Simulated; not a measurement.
A CCSD(T) single point on C₃H₆B₂.

```yaml
crystal:
  periodic: [false, false, false]
  atoms:
    - {symbol: B, position_ang: [-2.076059, -0.230584, 0.264529]}
    - {symbol: C, position_ang: [-0.587831, -0.131921, 0.192288]}
    - {symbol: C, position_ang: [0.591077, 0.233287, 0.772975]}
    - {symbol: C, position_ang: [1.687422, -0.225983, -0.141377]}
    - {symbol: B, position_ang: [0.389482, 0.102718, -0.965775]}
    - {symbol: H, position_ang: [-2.588484, -1.192186, 0.759050]}
    - {symbol: H, position_ang: [-2.760782, 0.596969, -0.261552]}
    - {symbol: H, position_ang: [0.707550, 0.936549, 1.597741]}
    - {symbol: H, position_ang: [1.924043, -1.278668, -0.012510]}
    - {symbol: H, position_ang: [2.581109, 0.389501, -0.233165]}
    - {symbol: H, position_ang: [0.197773, 0.743420, -1.951704]}
basis:
  gaussian: {orbitals: def2-SVP}
correlation: {method: ccsd_t}
```

```sh
$ dft run in.yaml --threads 2 --pin off --events-out ev --progress --plain --max-ram 4352MiB
```

Log, shortened:

```
Functional definition: HF
1034 factors; integrals over basis functions are off by at most 1.5e-3 eV
mean field evaluation 1: about -4521.4516 eV, gradient 2.9e1 eV
mean field evaluation 2: about -4521.5571 eV, gradient 2.9e1 eV
mean field evaluation 4: about -4524.3144 eV, gradient 3.5e0 eV
mean field evaluation 8: about -4524.3613 eV, gradient 2.3e-1 eV
mean field evaluation 16: about -4524.2534 eV, gradient 5.6e-1 eV
mean field -4524.36171978 eV, -166.2672264795 hartree, gradient 5.3e-6 eV, S^2 0.000000; 0 other end points of the search recorded, 0 dependent functions left out
5 core orbitals not correlated: weight in the atoms' cores, before any rotation towards them, 1.000 or more for the frozen orbitals, at most 0.000 for the correlated occupied ones
reference -4524.36171978 eV, -166.2672264795 hartree; 12, 12 occupied and 83, 83 virtual orbitals, 1034 factors
second order -15.33377397 eV of doubles, -0.00000000 eV of singles
cycle   1  -16.08223424 eV  change   -7.5e-1 eV  update   9.2e-2
cycle   2  -16.56544976 eV  change   -4.8e-1 eV  update   2.8e-2
cycle   3  -16.64371605 eV  change   -7.8e-2 eV  update   1.3e-2
cycle   4  -16.63983110 eV  change    3.9e-3 eV  update   4.0e-3
cycle   5  -16.64025383 eV  change   -4.2e-4 eV  update   1.8e-3
cycle   6  -16.63998795 eV  change    2.7e-4 eV  update   6.0e-4
cycle   7  -16.63977968 eV  change    2.1e-4 eV  update   2.2e-4
cycle   8  -16.63978331 eV  change   -3.6e-6 eV  update   9.3e-5
cycle   9  -16.63978558 eV  change   -2.3e-6 eV  update   3.4e-5
cycle  10  -16.63976752 eV  change    1.8e-5 eV  update   1.5e-5
perturbative correction -0.65290480 eV, -0.0239938090 hartree
Total energy: -4541.65439210 eV, -166.9027204658 hartree
```

Hardware: 2 threads of an Arm Neoverse V1 on a shared host. Wall time 6 s, peak host memory 0.43 GiB.

The correlation energy is -17.293 eV, 3.8 % of it from (T); the T1 diagnostic reads 0.0121.
